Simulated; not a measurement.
All-electron atom: Lr2+ in [Rn] 5f14 7s0.5 7p0.5 (fractional occupations, a model configuration). All-electron calculation, Dirac Kohn-Sham, BLYP, spin-unpolarised, spherical densities, point nucleus; open shells are shared between the two j in proportion to 2j + 1. Program: a radial shooting solver on a logarithmic mesh with Libxc functionals.

Normalised radial functions P(r) = r R(r) (large component), r in bohr:

```
   r/bohr * 7p1/2 (the largest magnitude, 0.599, reaches the edge; | marks zero)
0.0007913                             *
  0.00109                             *
 0.001513                             *
 0.002083                             |*
 0.002869                             |*
 0.003983                             |*
 0.005485                             |*
 0.007614                             | *
  0.01049                             | *
  0.01456                             |  *
  0.02004                             |  *
  0.02783                             | *
  0.03832                             |*
  0.05277                           * |
  0.07326                         *   |
   0.1009                          *  |
     0.14                             | *
   0.1929                             |     *
   0.2677                             | *
   0.3687                       *     |
   0.5118                      *      |
   0.7048                             |   *
   0.9707                             |            *
    1.347                             |      *
    1.856                   *         |
    2.576    *                        |
    3.547  *                          |
    4.924            *                |
    6.782                       *     |
    9.414                            *|
    12.96                             *
```

7p1/2: eigenvalue -13.836 eV, 5 radial nodes at r = 0.0425, 0.128, 0.293, 0.634, 1.56 bohr, <r> = 3.53 bohr, 90 % of the charge inside 5.07 bohr.

Timing: the calculation behind this needed 0.26 s (wall time) on one thread (processor not recorded).
